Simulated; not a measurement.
Hg III, 78 electrons, occupied as [Xe] 4f14 5d10.

All-electron calculation, scalar-relativistic Kohn-Sham, revPBE, spin-polarised, spherical densities, finite nucleus; Fermi nuclear charge, rms radius 5.4648 fm. Program: a radial shooting solver on a logarithmic mesh with Libxc functionals.

Energy parts (eV):
total: -533813.65
kinetic: 598872.57
electron-nucleus: -1328053.19
Hartree: 205439.79
exchange-correlation: -10072.83

Orbitals (lengths in bohr, moments of r in powers of bohr; <r^-3> diverges for s and p1/2):
[
 {"orbital": "1s", "occ.": "2", "eigenvalue (eV)": "-83156.82", "<r^-3>": "-", "<r^4>": "3.995e-07", "<r^2>": "0.0003809"},
 {"orbital": "2s", "occ.": "2", "eigenvalue (eV)": "-14754.94", "<r^-3>": "-", "<r^4>": "0.00005825", "<r^2>": "0.005797"},
 {"orbital": "2p", "occ.": "6", "eigenvalue (eV)": "-12730.05", "<r^-3>": "26780", "<r^4>": "0.00004760", "<r^2>": "0.004898"},
 {"orbital": "3s", "occ.": "2", "eigenvalue (eV)": "-3516.031", "<r^-3>": "-", "<r^4>": "0.002100", "<r^2>": "0.03734"},
 {"orbital": "3p", "occ.": "6", "eigenvalue (eV)": "-2930.663", "<r^-3>": "6155", "<r^4>": "0.002319", "<r^2>": "0.03848"},
 {"orbital": "3d", "occ.": "10", "eigenvalue (eV)": "-2313.778", "<r^-3>": "759.0", "<r^4>": "0.001782", "<r^2>": "0.03187"},
 {"orbital": "4s", "occ.": "2", "eigenvalue (eV)": "-787.9561", "<r^-3>": "-", "<r^4>": "0.04665", "<r^2>": "0.1799"},
 {"orbital": "4p", "occ.": "6", "eigenvalue (eV)": "-595.9611", "<r^-3>": "1491", "<r^4>": "0.06246", "<r^2>": "0.2056"},
 {"orbital": "4d", "occ.": "10", "eigenvalue (eV)": "-367.8272", "<r^-3>": "161.5", "<r^4>": "0.08564", "<r^2>": "0.2327"},
 {"orbital": "4f", "occ.": "14", "eigenvalue (eV)": "-114.9345", "<r^-3>": "31.72", "<r^4>": "0.1598", "<r^2>": "0.2811"},
 {"orbital": "5s", "occ.": "2", "eigenvalue (eV)": "-137.1834", "<r^-3>": "-", "<r^4>": "1.209", "<r^2>": "0.9133"},
 {"orbital": "5p", "occ.": "6", "eigenvalue (eV)": "-85.6946", "<r^-3>": "258.6", "<r^4>": "2.247", "<r^2>": "1.221"},
 {"orbital": "5d", "occ.": "10", "eigenvalue (eV)": "-28.6997", "<r^-3>": "16.14", "<r^4>": "10.44", "<r^2>": "2.427"},
 {"orbital": "6s", "occ.": "0", "eigenvalue (eV)": "-23.1871", "<r^-3>": "-", "<r^4>": "61.40", "<r^2>": "6.393"},
 {"orbital": "6p", "occ.": "0", "eigenvalue (eV)": "-14.7655", "<r^-3>": "23.21", "<r^4>": "171.3", "<r^2>": "10.65"}
]

The highest occupied level is 5d at -28.700 eV. Summed over all electrons, <r^2> = 41.94 bohr^2, which gives a Langevin (diamagnetic) susceptibility term of -33.2 x 10^-6 cm^3/mol. The electron density at the nucleus is 2.502e+06 e/bohr^3 (large components only). For comparison, the ionisation energy in NIST's Atomic Spectra Database is 34.49 eV (measured). In exact Kohn-Sham theory the highest level is minus the ionisation energy, but local and semilocal functionals leave it too shallow, through self-interaction and a potential that decays too fast; potentials with the right tail come closer.

The calculation behind this took 0.3 s on one thread (processor not recorded).
